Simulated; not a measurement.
Reaction (atomization): `NC(O)=C=[Se]` → 2 C• + 3 H• + N• + O• + Se•

Computed with an electronic-structure code on PBE0-D4/def2-TZVP structures; ΔE is electronic, products minus reactants. CBS: MP2 limit from def2 TZ/QZ plus the TZ coupled-cluster correction, frozen cores. This one scheme is used for every species, atoms too. Functionals use def2-TZVPP. No spin–orbit coupling; open shells (•) take unrestricted orbitals. Spin–orbit coupling would lower the free atoms: a little for C, O; clearly for Se. For Se outer-core shells are correlated without core-valence functions, so the limit isn't a true one: a few kJ/mol of doubt a bond, and 10 to 20 or more in all where bonds break to atoms. Scalar relativity is left out up to krypton. Each species was taken in one conformer, which may not be the lowest.

```json
{"level": "B2PLYP", "ΔE (kJ/mol)": "3004.4"}
{"level": "PBE0", "ΔE (kJ/mol)": "3052.4"}
```

What does CCSD(T)/CBS give? (Estimate.)

The program gave: +3031.1 kJ/mol. The listed levels differ from it by -26.7, 21.3 kJ/mol.

Largest T1 diagnostic among the species: 0.016.

The D4 term adds +26.6 kJ/mol with B3LYP and +14.0 kJ/mol with PBE0; it sums over pairs of atoms, weighted by their polarisabilities, and B3LYP, whose exchange is more repulsive, gets the larger term. From PBE to PBE0 (25 % exact exchange), in def2-TZVPP and without D4, ΔE moves by −136.0 kJ/mol: exact exchange takes away binding that semilocal exchange gives to molecules. In def2-TZVPP, CCSD(T) changes the Hartree–Fock value by +1047.0 kJ/mol (the triples alone add +87.5 kJ/mol) and MP2 changes it by +1149.9 kJ/mol; breaking electron pairs costs correlation energy, which Hartree–Fock lacks.

B3LYP here is the variant with VWN-RPA as its local correlation; programs differ in this.

For atomizations the MP2-based limit and the directly extrapolated one differ by several kJ/mol either way, and by 10 to 25 for some Ge, Se and Sn compounds, so smaller differences from it don't rank the levels.

Wall times of runs on species here (8 atoms): PBE0-D4/def2-TZVPP single point, 1.8 s; PBE0-D4/def2-TZVP relaxation, 23 s; CCSD(T)/def2-TZVPP single point, 70 s. They ran on 4 threads of Intel Xeon Platinum 8488C. The hosts were shared, and the program was a development build.
